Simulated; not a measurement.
Coulomb parameter of the 6d shell of the seaborgium ion Sg+ in the model configuration [Rn] 5f14 6d3.5 7s1.5, as a second difference U = [E(n + 0.5) + E(n - 0.5) - 2 E(n)] / (0.5)^2 with all orbitals relaxed. "Bare": the charge of the atom changes with n. "Screened": the 7s shell takes up the change at fixed total charge, which measures U(6d,6d) + U(7s,7s) - 2 U(6d,7s). Calculated with a radial shooting solver on a logarithmic mesh with Libxc functionals: scalar-relativistic Kohn-Sham, PBE, spin-unpolarised, spherical densities, finite nucleus; Fermi nuclear charge, rms radius 5.97 fm (estimated from 0.836 A^(1/3) + 0.57 fm).

\begin{tabular}{lrr}
case & configuration & E - E(n) (eV) \\ \hline
start & [Rn] 5f14 6d3.5 7s1.5 & 0.000 \\
bare +0.5 & [Rn] 5f14 6d4 7s1.5 & -4.613 \\
bare -0.5 & [Rn] 5f14 6d3 7s1.5 & 6.800 \\
screened +0.5 & [Rn] 5f14 6d4 7s1 & 1.294 \\
screened -0.5 & [Rn] 5f14 6d3 7s2 & -1.213 \\
\end{tabular}

U(bare) = 8.749 eV, U(screened by 7s) = 0.326 eV, against the Slater integral F0(6d,6d) = 11.307 eV with frozen orbitals.

Run times: 5 timed runs behind this needed 0.19 to 0.2 s of wall time each (median 0.2 s), on one thread (processor not recorded).
